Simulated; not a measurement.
InH2(iPr) (C₃H₉In). The state is a triplet with charge 0. Geometry PBE0-D4/def2-SVP, that of the neutral singlet; atoms count from 1.

```xyz
13

In   -0.474    1.935   -0.341
H    -0.852    2.881   -1.752
H    -0.389    2.727    1.212
C    -0.077   -0.224   -0.414
C    -0.989   -0.975    0.549
C     1.396   -0.496   -0.121
H    -0.299   -0.547   -1.445
H    -2.058   -0.849    0.308
H    -0.847   -0.648    1.593
H    -0.783   -2.062    0.526
H     1.612   -1.581   -0.147
H     2.071   -0.019   -0.851
H     1.690   -0.142    0.882
```

In the def2 sets In takes a core potential; there is no spin–orbit coupling. At PBE0-D4/def2-TZVP a singlet of charge 0 lies 3.62 eV below the triplet at the same geometry.

Estimate the Mulliken populations from the PBE0/def2-TZVP orbitals of the program.


| atom | charge (e) | spin (α − β) |
| --- | --- | --- |
| In1 | -0.12 | 1.18 |
| H2 | -0.06 | 0.02 |
| H3 | -0.05 | 0.05 |
| C4 | -0.09 | 0.60 |
| C5 | -0.38 | -0.02 |
| C6 | -0.39 | -0.02 |
| H7 | 0.15 | 0.01 |
| H8 | 0.16 | 0.01 |
| H9 | 0.16 | 0.01 |
| H10 | 0.15 | 0.07 |
| H11 | 0.15 | 0.08 |
| H12 | 0.17 | 0.00 |
| H13 | 0.16 | 0.01 |
Mulliken values depend strongly on the basis.

Where does the spin sit?

Summed by element: In 1.18, H 0.25, C 0.56, of 2 unpaired in all. Largest on single atoms: In1 1.18, C4 0.60, H11 0.08.

And the Mayer bond orders between heavy atoms (over 0.3)?

In1–C4 0.50 (2.20 Å); C4–C5 1.05 (1.52 Å); C4–C6 1.06 (1.53 Å).
